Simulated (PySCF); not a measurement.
## 15N chemical shifts

PySCF 2.14 calculation with GFN2-xTB geometry and σ from GIAO-PBE0/pcSseg-1; equivalent nuclei averaged, a single conformation, gas phase, non-relativistic Hamiltonian.

Shieldings were converted by a linear fit to measured shifts: 15N (scatter 6.3 ppm rms vs CH3NO2, solution or neat liquid). Occasional misses reach two or three times the rms, and more in compound classes unlike the fitted ones.

Question: Give the 15N shifts of `C[Si](C)(C)c1nnco1`, `C/C=N/[SiH2]O`, `CC[C@@H]1C[C@H]1N([SiH3])[SiH3]`, `[SiH3]c1nncn1[SiH3]`.

Answer: 
```tsv
compound	environment	δ (ppm)
[CH3:1][Si:2]([CH3:3])([CH3:4])[c:5]1[n:6][n:7][cH:8][o:9]1	N6: pyridine-type nitrogen of an azole	-54.1
[CH3:1][Si:2]([CH3:3])([CH3:4])[c:5]1[n:6][n:7][cH:8][o:9]1	N7: pyridine-type nitrogen of an azole	-67.5
C/C=N/[SiH2]O	imine nitrogen	-36.8
CC[C@@H]1C[C@H]1N([SiH3])[SiH3]	nitrogen bonded to C, 2 Si	-386.5
[SiH3:1][c:2]1[n:3][n:4][cH:5][n:6]1[SiH3:7]	N3: pyridine-type nitrogen of an azole	-24.3
[SiH3:1][c:2]1[n:3][n:4][cH:5][n:6]1[SiH3:7]	N4: pyridine-type nitrogen of an azole	-51.8
[SiH3:1][c:2]1[n:3][n:4][cH:5][n:6]1[SiH3:7]	N6: pyrrole-type ring nitrogen	-223.1
```

Cost: 4 timed runs behind this (PBE0/pcSseg-1 NMR shielding; inputs of 12 to 23 atoms) took 22 s to 2.5 min of wall time each, on one thread of various Arm Neoverse and Intel Xeon processors (where recorded). Some hosts were shared with other jobs, which can slow a run.
